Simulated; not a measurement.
Results of a calculation; reference values are marked as such.
Species: the berkelium ion Bk87+. Configuration: [Ne] (the NIST ground configuration). Level of theory: non-relativistic Kohn-Sham, exchange-only PBE, spin-polarised, spherical densities, point nucleus; relativity is left out, which matters for an element this heavy (a radial shooting solver on a logarithmic mesh with Libxc functionals). Some entries of the table are withheld. Estimate them.

orbital  occ.  eigenvalue (hartree)  r(max) (bohr)
1s          2                   (1)        0.01035
2s          2             -1031.202            (2)
2p          6             -1013.856            (3)

Answer. 
(1) 1s eigenvalue (hartree): -4449.710
(2) 2s r(max) (bohr): 0.05546
(3) 2p r(max) (bohr): 0.04284

Cost: the calculation behind this took 0.08 s (wall time) on one thread (processor not recorded).
